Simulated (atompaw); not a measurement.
An all-electron radial function and its pseudo partner (Fm (Z = 100))

Columns: radius, all-electron u(r) and pseudo u(r) of the 6s shell (level -60.36 eV) of fermium in the configuration [Xe] 4f14 5d10 5f12 6s2 6p6 6d0 7s2 7p0; LDA (PW92), scalar-relativistic, PAW (atompaw) scheme, atompaw 4.2.0.5.

```
r (bohr)  all-electron  pseudo
   0.115       -0.2313  0.3083
   0.231        0.4096  0.6015
   0.346       -0.2314  0.8583
   0.462       -0.6041  1.0701
   0.577       -0.3571  1.2248
   0.692        0.1384  1.3207
   0.808        0.5963  1.3590
   0.923        0.9000  1.3447
   1.038        1.0512  1.2873
   1.154        1.0849  1.1972
   1.269        1.0411  1.0874
   1.385        0.9525  0.9672
   1.500        0.8445  0.8471
   1.615        0.7316  0.7317
   1.731        0.6221  0.6221
   1.846        0.5228  0.5228
   1.962        0.4342  0.4342
   2.077        0.3583  0.3583
   2.192        0.2937  0.2937
   2.308        0.2391  0.2391
   2.423        0.1941  0.1941
   2.538        0.1570  0.1570
   2.654        0.1264  0.1264
   2.769        0.1017  0.1017
   2.885        0.0815  0.0815
   3.000        0.0653  0.0653
```

How many radial nodes do the two functions have?

The all-electron 6s function has n − l − 1 = 5 (the table is too coarse to show those close to the nucleus); the pseudo-wave has 0, since the states of the same l below it are removed with the core.

At about which radius was the pseudo-wave matched?

1.65 bohr, where the columns begin to agree (steps of 0.12 bohr).

Where does each function peak?

Outermost all-electron maximum near 1.15 bohr, pseudo maximum near 0.81 bohr (to the table’s step).

Is the pseudo-wave norm-conserving?

No, it belongs to a PAW set: the norm inside the radius is not constrained, and the difference is carried by the augmentation charge.

Run time: the atompaw run behind this needed 1.8 min of wall time on one thread (processor not recorded).
